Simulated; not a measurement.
Neutral neon, configuration 1s1 2s2 2p6 3s1 (not the ground configuration). Method: scalar-relativistic Kohn-Sham, Wu-Cohen GGA, spin-unpolarised, spherical densities, point nucleus; computed with a radial shooting solver on a logarithmic mesh with Libxc functionals.

Unscreened Slater integrals over Kohn-Sham orbitals (cm^-1). Empty in this configuration: 3p.

integral,value
"F0(3s,3s)",46137
"F0(3s,2p)",62063
"G1(3s,2p)",2480.1
"F0(3s,2s)",61959
"G0(3s,2s)",1930.4
"F0(3s,1s)",64780
"G0(3s,1s)",772.34
"F0(3s,3p)",37058
"G1(3s,3p)",21953
"F0(2p,2p)",253820
"F2(2p,2p)",113650
"F0(2p,2s)",246640
"G1(2p,2s)",146580
"F0(2p,1s)",365550
"G1(2p,1s)",47233
"F0(2p,3p)",43523
"F2(2p,3p)",3068.1
"G0(2p,3p)",1083.0
"G2(2p,3p)",945.67
"F0(2s,2s)",242620
"F0(2s,1s)",345750
"G0(2s,1s)",26250
"F0(2s,3p)",43441
"G1(2s,3p)",835.66
"F0(1s,1s)",1344500
"F0(1s,3p)",44759
"G1(1s,3p)",573.78
"F0(3p,3p)",31866
"F2(3p,3p)",15902

The run behind this took 0.1 s on one thread (processor not recorded).
